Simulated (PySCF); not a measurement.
PySCF input (CCSD(T)/cc-pVDZ):

```python
from pyscf import gto, scf, mp, cc as ccmod

mol = gto.M(
    atom='''
    O    -1.61668830    0.89696804    0.03358388
    S    -1.00744960   -0.44291150    0.01744965
    S     1.00465473   -0.44908648   -0.02049389
    O     1.62227805    0.88702792   -0.02749539
    ''',
    basis='cc-pvdz',
    charge=0,
    spin=0,
    verbose=4,
)

mf = scf.RHF(mol)
mf.conv_tol = 1e-10
mf.max_cycle = 100
mf.kernel()
mp2 = mp.MP2(mf, frozen=12).run()
cc = ccmod.CCSD(mf, frozen=12)
cc.max_cycle = 100
cc.kernel()
et = cc.ccsd_t()
print(f'E(CCSD(T)) = {cc.e_tot + et:.9f}')
```

Output:

```
PySCF version 2.14.0

[INPUT] verbose = 4
[INPUT] num. atoms = 4
[INPUT] num. electrons = 48
[INPUT] charge = 0
[INPUT] spin (= nelec alpha-beta = 2S) = 0
[INPUT] symmetry False subgroup None
[INPUT] Mole.unit = angstrom
[INPUT] Symbol           X                Y                Z      unit          X                Y                Z       unit  Magmom
[INPUT]  1 O     -1.616688300000   0.896968040000   0.033583880000 AA   -3.055098115789   1.695023938088   0.063464335400 Bohr   0.0
[INPUT]  2 S     -1.007449600000  -0.442911500000   0.017449650000 AA   -1.903803828303  -0.836981432420   0.032975059470 Bohr   0.0
[INPUT]  3 S      1.004654730000  -0.449086480000  -0.020493890000 AA    1.898522289449  -0.848650453445  -0.038727839327 Bohr   0.0
[INPUT]  4 O      1.622278050000   0.887027920000  -0.027495390000 AA    3.065661212393   1.676239833643  -0.051958756788 Bohr   0.0

nuclear repulsion = 215.766455886995
number of shells = 20
number of NR pGTOs = 134
number of NR cGTOs = 64
basis = cc-pvdz
ecp = {}

******** <class 'pyscf.scf.hf.RHF'> ********
method = RHF
initial guess = minao
damping factor = 0
level_shift factor = 0
DIIS = <class 'pyscf.scf.diis.CDIIS'>
diis_start_cycle = 1
diis_space = 8
diis_damp = 0
SCF conv_tol = 1e-10
SCF conv_tol_grad = None
SCF max_cycles = 100
direct_scf = True
direct_scf_tol = 1e-13
Set gradient conv threshold to 1e-05
Initial guess from minao.
init E= -945.504247277694
  HOMO = -0.281604070578461  LUMO = -0.120243818908022  gap/eV = 4.39084
cycle= 1 E= -944.421646794987  delta_E= 1.08  |g|= 0.923  |ddm|= 2.48
  HOMO = -0.328725857937009  LUMO = -0.0767689131340568  gap/eV = 6.85610
cycle= 2 E= -944.42475704371  delta_E= -0.00311  |g|= 0.956  |ddm|= 1.25
  HOMO = -0.368357791310343  LUMO = -0.0516507738504073  gap/eV = 8.61804
cycle= 3 E= -944.617613003633  delta_E= -0.193  |g|= 0.0762  |ddm|= 0.656
  HOMO = -0.354952755571551  LUMO = -0.0335580174015444  gap/eV = 8.74560
cycle= 4 E= -944.619310562137  delta_E= -0.0017  |g|= 0.0193  |ddm|= 0.0722
  HOMO = -0.35851297372176  LUMO = -0.0352933024940008  gap/eV = 8.79526
cycle= 5 E= -944.619487613368  delta_E= -0.000177  |g|= 0.0044  |ddm|= 0.031
  HOMO = -0.358115313222355  LUMO = -0.0350846885254872  gap/eV = 8.79011
cycle= 6 E= -944.619498284642  delta_E= -1.07e-05  |g|= 0.00123  |ddm|= 0.0087
  HOMO = -0.358233753869259  LUMO = -0.0351431163103535  gap/eV = 8.79174
cycle= 7 E= -944.619499578527  delta_E= -1.29e-06  |g|= 0.000426  |ddm|= 0.0031
  HOMO = -0.358227655550423  LUMO = -0.0351064856204766  gap/eV = 8.79257
cycle= 8 E= -944.619499791978  delta_E= -2.13e-07  |g|= 0.000136  |ddm|= 0.00139
  HOMO = -0.358232113896133  LUMO = -0.0351112758349186  gap/eV = 8.79257
cycle= 9 E= -944.619499814059  delta_E= -2.21e-08  |g|= 3.73e-05  |ddm|= 0.000501
  HOMO = -0.358235119361663  LUMO = -0.0351132720980845  gap/eV = 8.79259
cycle= 10 E= -944.619499815898  delta_E= -1.84e-09  |g|= 1.29e-05  |ddm|= 0.000133
  HOMO = -0.358235447804253  LUMO = -0.0351125288722747  gap/eV = 8.79262
cycle= 11 E= -944.61949981612  delta_E= -2.22e-10  |g|= 3.96e-06  |ddm|= 5.44e-05
  HOMO = -0.358235793191777  LUMO = -0.0351128106465484  gap/eV = 8.79262
cycle= 12 E= -944.619499816129  delta_E= -9.32e-12  |g|= 1.36e-06  |ddm|= 1.15e-05
  HOMO = -0.358235840325531  LUMO = -0.0351127601640688  gap/eV = 8.79263
Extra cycle  E= -944.619499816132  delta_E= -2.5e-12  |g|= 1.07e-06  |ddm|= 1.69e-06
converged SCF energy = -944.619499816132

******** <class 'pyscf.mp.mp2.RMP2'> ********
nocc = 12, nmo = 52
frozen orbitals 12
E(RMP2) = -945.301223539137  E_corr = -0.681723723004994
E(SCS-RMP2) = -945.271891187223  E_corr = -0.652391371090896
E_corr(same-spin) = -0.191165880594343
E_corr(oppo-spin) = -0.490557842410651

******** <class 'pyscf.cc.ccsd.CCSD'> ********
CC2 = 0
CCSD nocc = 12, nmo = 52
frozen orbitals 12
max_cycle = 100
direct = 0
conv_tol = 1e-07
conv_tol_normt = 1e-05
diis_space = 6
diis_start_cycle = 0
diis_start_energy_diff = 1e+09
Init t2, MP2 energy = -945.30122360512  E_corr(MP2) -0.681723788988138
Init E_corr(CCSD) = -0.68172378898848
cycle = 1  E_corr(CCSD) = -0.636698540239977  dE = 0.0450252487  norm(t1,t2) = 0.142601
cycle = 2  E_corr(CCSD) = -0.683914617294969  dE = -0.0472160771  norm(t1,t2) = 0.0897293
cycle = 3  E_corr(CCSD) = -0.673336728224485  dE = 0.0105778891  norm(t1,t2) = 0.0693366
cycle = 4  E_corr(CCSD) = -0.675871472589932  dE = -0.00253474437  norm(t1,t2) = 0.0118804
cycle = 5  E_corr(CCSD) = -0.677119964280331  dE = -0.00124849169  norm(t1,t2) = 0.00390858
cycle = 6  E_corr(CCSD) = -0.67689471552213  dE = 0.000225248758  norm(t1,t2) = 0.00142318
cycle = 7  E_corr(CCSD) = -0.676732805025861  dE = 0.000161910496  norm(t1,t2) = 0.000537475
cycle = 8  E_corr(CCSD) = -0.676754704955476  dE = -2.18999296e-05  norm(t1,t2) = 0.000226259
cycle = 9  E_corr(CCSD) = -0.676769017592017  dE = -1.43126365e-05  norm(t1,t2) = 0.000101215
cycle = 10  E_corr(CCSD) = -0.676764479060883  dE = 4.53853113e-06  norm(t1,t2) = 5.32922e-05
cycle = 11  E_corr(CCSD) = -0.676765703823646  dE = -1.22476276e-06  norm(t1,t2) = 1.79907e-05
cycle = 12  E_corr(CCSD) = -0.676764748462752  dE = 9.55360893e-07  norm(t1,t2) = 9.92038e-06
cycle = 13  E_corr(CCSD) = -0.676765059823895  dE = -3.11361142e-07  norm(t1,t2) = 4.51114e-06
cycle = 14  E_corr(CCSD) = -0.676764988287542  dE = 7.15363528e-08  norm(t1,t2) = 2.53635e-06
CCSD converged
E(CCSD) = -945.2962648044195  E_corr = -0.6767649882875419
CCSD(T) correction = -0.0362941953786325
E(CCSD(T)) = -945.332559000
```
